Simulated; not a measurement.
**Question.** Name a neutral molecule of C, O, Si and H with LUMO energy (PBE0/def2-TZVPP) between 0.30 and 0.60 eV and LUMO energy (PBE/def2-TZVPP) between -0.65 and -0.35 eV (PBE0-D4/def2-TZVP geometry).

**Answer.** `C[Si](O)(O)[SiH3]` (0.33 eV, -0.54 eV); `C[SiH2]O` (0.48 eV, -0.40 eV); `CCO[SiH3]` (0.36 eV, -0.51 eV); `CC[SiH2]O` (0.38 eV, -0.49 eV); `CC(C)O[SiH3]` (0.40 eV, -0.47 eV); `CO[Si](O)(O)O` (0.43 eV, -0.46 eV). Other molecules can fit too; these were computed, each in one conformer that needn't be the lowest.

Wall-clock times of runs on species here: PBE0-D4/def2-TZVP vibrational analysis (5 runs), 65 s to 4.1 min each. They ran on 2 to 4 threads of various Arm Neoverse and Intel Xeon processors (where recorded). Some shared hosts; development build.
